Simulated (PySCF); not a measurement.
System: C4H5, net charge 0, doublet state. SMILES: [CH2]C1=CC1
Structure (B3LYP-D3(BJ)/def2-TZVP (unnamed code) minimum search):
```
C
C 1 1.3445
C 1 1.3564 2 151.49
H 2 1.0747 1 149.93 3 0.00
H 3 1.0811 1 121.15 2 -180.00
H 3 1.0824 5 118.05 1 -180.00
C 2 1.4870 4 146.09 1 180.00
H 7 1.0898 2 119.47 4 -73.81
H 7 1.0898 8 113.46 2 -149.45
```
Charge 0, spin multiplicity 2.

Dispersion corrections to the total energy (kcal/mol) from the dftd3 and dftd4 libraries through PySCF: D3(BJ) without and D4 with the three-body term, each with the damping fitted for the functional named.

```
functional  D3(BJ)      D4
----------  ------  ------
PW6B95         [?]   -2.88
B3LYP        -5.90     [?]
HSE06          [?]   -2.47
TPSSh        -3.90   -3.98
revPBE       -9.04  -11.52
LC-wPBE      -3.11   -3.58
HF          -30.16  -12.84
```

Question: Complete the blanks.

Answer: 
- PW6B95, D3(BJ): -1.58
- B3LYP, D4: -5.20
- HSE06, D3(BJ): -2.11
